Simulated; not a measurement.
Several settings on one geometry of LiCp (C₅H₅Li) (that of the charge 0 singlet, PBE0-D4/def2-SVP). The program on 4 threads of Arm Neoverse V2 on a shared host; times are rough.

```xyz
11

Li   -0.025    0.019   -1.561
C    -0.910    0.786    0.170
C     0.470    1.110    0.151
C     1.204   -0.102    0.125
C     0.278   -1.176    0.127
C    -1.029   -0.627    0.155
H    -1.736    1.498    0.213
H     0.892    2.115    0.177
H     2.291   -0.194    0.128
H     0.527   -2.238    0.130
H    -1.961   -1.192    0.185
```

Totals from different functionals, basis sets or treatments of relativity can't be compared as stabilities.

Correlated methods freeze 5 core orbitals; core or outer-core shells of Li are correlated, in sets that lack core-valence functions.

Scalar relativity in a set contracted without it gives distorted totals.

Task: Give the basis size and estimate the energy, ⟨S²⟩, dipole and time of these runs.

```tsv
run	method	charge	state	further keys
1	RKS ωB97X-V/6-31G	0	singlet	scf: {lower_state_search: full}; forces asked
2	RKS PBE-QIDH/def2-SVP	0	singlet	scf: {omitted_lower_state_checks: [starts]}
3	RKS PBE-QIDH/def2-SVP	0	singlet	point_charges: [{charge: 2.00, position_ang: [5.137, 0.549, 0.997]}]; accuracy: high
4	RKS ωB97X/STO-3G	0	singlet	pseudopotentials: {relativity: scalar}; scf: {omitted_lower_state_checks: [starts]}; forces asked
```

Result: 
```json
{"run": "1", "functions": "64", "energy (Eh)": "-200.9660", "⟨S²⟩": "–", "dipole (D)": "3.90", "wall time": "4.4 s"}
{"run": "2", "functions": "104", "energy (Eh)": "-200.5970", "⟨S²⟩": "–", "dipole (D)": "–", "wall time": "1.7 s"}
{"run": "3", "functions": "104", "energy (Eh)": "-200.6229", "⟨S²⟩": "–", "dipole (D)": "–", "wall time": "4.8 s"}
{"run": "4", "functions": "35", "energy (Eh)": "-198.6546", "⟨S²⟩": "–", "dipole (D)": "1.80", "wall time": "1.7 s"}
```
